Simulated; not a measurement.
Sg2+, 104 electrons, occupied as [Rn] 5f14 6d3 7s1 (the NIST ground configuration). Calculated with a radial shooting solver on a logarithmic mesh with Libxc functionals: scalar-relativistic Kohn-Sham, PBE, spin-polarised, spherical densities, point nucleus; open shells are filled with parallel spins first (spin-orbit coupling, left out, can overturn this in heavy ions).

Unscreened Slater integrals over Kohn-Sham orbitals (eV). They are taken over the spin-up orbitals.

integral     value
F0(6d,6d)   11.975
F2(6d,6d)   6.3782
F4(6d,6d)   4.2486
F0(6d,7s)   10.269
G2(6d,7s)   3.9622
F0(6d,5f)   15.000
F2(6d,5f)   4.3643
F4(6d,5f)   2.1692
G1(6d,5f)   1.7889
G3(6d,5f)   1.4799
G5(6d,5f)   1.1559
F0(6d,6p)   13.950
F2(6d,6p)   6.6480
G1(6d,6p)   7.2884
G3(6d,6p)   4.5694
F0(7s,7s)   9.3337
F0(7s,5f)   11.814
G3(7s,5f)  0.59910
F0(7s,6p)   11.232
G1(7s,6p)   1.3911
F0(5f,5f)   28.540
F2(5f,5f)   14.349
F4(5f,5f)   9.4680
F6(5f,5f)   6.9944
F0(5f,6p)   20.828
F2(5f,6p)   8.5975
G2(5f,6p)   4.7434
G4(5f,6p)   3.6370
F0(6p,6p)   17.889
F2(6p,6p)   9.7969

Derived for the open shells (J is the average intra-shell exchange parameter used in DFT+U). 6d: Racah B = F2/49 - 5 F4/441 = 0.08200 eV, C = 35 F4/441 = 0.3372 eV, C/B = 4.11, F4/F2 = 0.666, J = (F2 + F4)/14 = 0.7591 eV.

Cost: the run behind this took 3 s on one thread (processor not recorded).
